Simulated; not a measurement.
Results of a calculation; reference values are marked as such.
Rn3+, configuration [Xe] 4f14 5d9 6s2 6p3 6d1 (not the ground configuration).

Level of theory: scalar-relativistic Kohn-Sham, LDA (Slater exchange, Perdew-Wang correlation), spin-polarised, spherical densities, finite nucleus; open shells are filled with parallel spins first (spin-orbit coupling, left out, can overturn this in heavy ions); Fermi nuclear charge, rms radius 5.6915 fm (a radial shooting solver on a logarithmic mesh with Libxc functionals).

Energy parts (eV):
part                       energy
total                  -640303.56
kinetic                 733502.65
electron-nucleus      -1602895.98
Hartree                 240132.49
exchange-correlation    -11042.72

Orbitals (lengths in bohr, moments of r in powers of bohr; <r^-3> diverges for s and p1/2; r(max) is where P^2 peaks; r(90%) holds 90 % of the orbital's charge):
| orbital | occ. | eigenvalue (eV) | <r^-3> | r(90%) | <r^2> | r(max) |
|---|---|---|---|---|---|---|
| 1s up | 1 | -98519.13 | - | 0.0277 | 0.0003157 | 0.009136 |
| 1s down | 1 | -98519.02 | - | 0.0277 | 0.0003157 | 0.009136 |
| 2s up | 1 | -17978.20 | - | 0.0986 | 0.004758 | 0.05346 |
| 2s down | 1 | -17977.99 | - | 0.0986 | 0.004758 | 0.05346 |
| 2p up | 3 | -15264.74 | 35820 | 0.0948 | 0.004121 | 0.04491 |
| 2p down | 3 | -15264.52 | 35820 | 0.0948 | 0.004121 | 0.04491 |
| 3s up | 1 | -4440.711 | - | 0.240 | 0.03052 | 0.1509 |
| 3s down | 1 | -4440.557 | - | 0.240 | 0.03052 | 0.1509 |
| 3p up | 3 | -3673.079 | 8460 | 0.248 | 0.03199 | 0.1520 |
| 3p down | 3 | -3672.915 | 8460 | 0.248 | 0.03199 | 0.1520 |
| 3d up | 5 | -2934.479 | 994.9 | 0.233 | 0.02652 | 0.1239 |
| 3d down | 5 | -2934.283 | 994.9 | 0.233 | 0.02652 | 0.1239 |
| 4s up | 1 | -1089.583 | - | 0.511 | 0.1437 | 0.3376 |
| 4s down | 1 | -1089.315 | - | 0.511 | 0.1437 | 0.3376 |
| 4p up | 3 | -838.0292 | 2142 | 0.552 | 0.1656 | 0.3578 |
| 4p down | 3 | -837.7530 | 2142 | 0.552 | 0.1656 | 0.3578 |
| 4d up | 5 | -561.0171 | 225.7 | 0.592 | 0.1833 | 0.3622 |
| 4d down | 5 | -560.7040 | 225.7 | 0.592 | 0.1833 | 0.3622 |
| 4f up | 7 | -258.8532 | 48.06 | 0.638 | 0.1960 | 0.3202 |
| 4f down | 7 | -258.5052 | 48.10 | 0.638 | 0.1957 | 0.3202 |
| 5s up | 1 | -242.7748 | - | 1.09 | 0.6566 | 0.7185 |
| 5s down | 1 | -241.7375 | - | 1.08 | 0.6556 | 0.7181 |
| 5p up | 3 | -168.5610 | 455.5 | 1.24 | 0.8413 | 0.7984 |
| 5p down | 3 | -167.4026 | 456.9 | 1.24 | 0.8387 | 0.7979 |
| 5d up | 5 | -85.9663 | 36.21 | 1.55 | 1.268 | 0.9283 |
| 5d down | 4 | -84.5459 | 36.57 | 1.54 | 1.254 | 0.9270 |
| 5f up | 0 | -19.5092 | 2.078 | 3.26 | 4.976 | 1.536 |
| 5f down | 0 | -17.1490 | 2.134 | 3.37 | 5.211 | 1.488 |
| 6s up | 1 | -56.8037 | - | 2.45 | 3.324 | 1.587 |
| 6s down | 1 | -54.2280 | - | 2.44 | 3.291 | 1.575 |
| 6p up | 3 | -39.3207 | 74.46 | 2.96 | 4.800 | 1.884 |
| 6p down | 0 | -36.5294 | 74.95 | 2.98 | 4.853 | 1.874 |
| 6d up | 1 | -21.3373 | 4.598 | 4.13 | 9.217 | 2.569 |
| 6d down | 0 | -19.0789 | 4.032 | 4.36 | 10.11 | 2.636 |
| 7s up | 0 | -20.3846 | - | 5.03 | 14.36 | 3.433 |
| 7s down | 0 | -18.9734 | - | 5.23 | 15.45 | 3.524 |

The highest occupied level is 6d up at -21.337 eV. The configuration is held as typed, so some empty levels lie below it. The density falls to 0.001 e/bohr^3 at r = 4.09 bohr. Spin moment in Bohr magnetons: 5. The spin density at the nucleus is -28.76 e/bohr^3 (1s -2.46, 2s -1.21, 3s 0.30, 4s 0.96, 5s -8.22, 6s -18.13).

Run time: the calculation behind this took 0.33 s of wall time on one thread (processor not recorded).
